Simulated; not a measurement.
`CBC[SeH]` + `[F][InH][Cl]` → `[F][In]([Cl])[SeH]` + `CBC`  (formal exchange of groups at the Se–C bond)

Calculated with an electronic-structure code (gas phase, PBE0-D4/def2-TZVP geometries, no zero-point term in ΔE). CBS: MP2 limit from def2 TZ/QZ plus the TZ coupled-cluster correction, frozen cores. Functionals use def2-TZVPP. B3LYP here is the variant with VWN-RPA as its local correlation; programs differ in this. def2 core potentials past Kr. For In, Se outer-core shells are correlated without core-valence functions, which leaves a few kJ/mol of doubt a bond. Scalar relativity is left out up to krypton. Each species was taken in one conformer, which may not be the lowest. Close contacts that the SMILES don't draw, and that count in the energies: Se···B 2.35 Å in `CBC[SeH]`.

```csv
level,ΔE (kcal/mol)
r2SCAN0-D4,-30.9
B2PLYP,-31.5
B3LYP,-32.7
CCSD/CBS(def2),-32.0
```

(1) What does CCSD(T)/CBS give? (An estimate is asked.)

Largest T1 diagnostic among the species: 0.015.

Answers

(1) The program gave: -30.6 kcal/mol. The listed levels differ from it by -0.3, -0.9, -2.1, -1.4 kcal/mol.

From BLYP to BHLYP (50 % exact exchange), in def2-TZVPP and without D4, ΔE moves by −2.3 kcal/mol. The D4 term adds +1.5 kcal/mol with B3LYP and +0.7 kcal/mol with PBE0; it sums over pairs of atoms, weighted by their polarisabilities, and B3LYP, whose exchange is more repulsive, gets the larger term.

CCSD(T)/CBS has its own doubt, a few kJ/mol and more with outer-core shells, so smaller differences from it don't rank the levels.

Wall-clock times of runs on species here (4 to 11 atoms): PBE0-D4/def2-TZVPP single point (4 runs), 1 to 3 s each; r2SCAN0-D4/def2-TZVPP single point (4 runs), 1.6 to 4.7 s each; CCSD(T)/def2-TZVPP single point (4 runs), 5.5 s to 2.2 min each; PBE0-D4/def2-TZVP vibrational analysis (4 runs), 14 s to 2 min each. They ran on 2 to 4 threads of Arm Neoverse V2 (where recorded). Some hosts were shared, so the times are rough. The program was a development build.
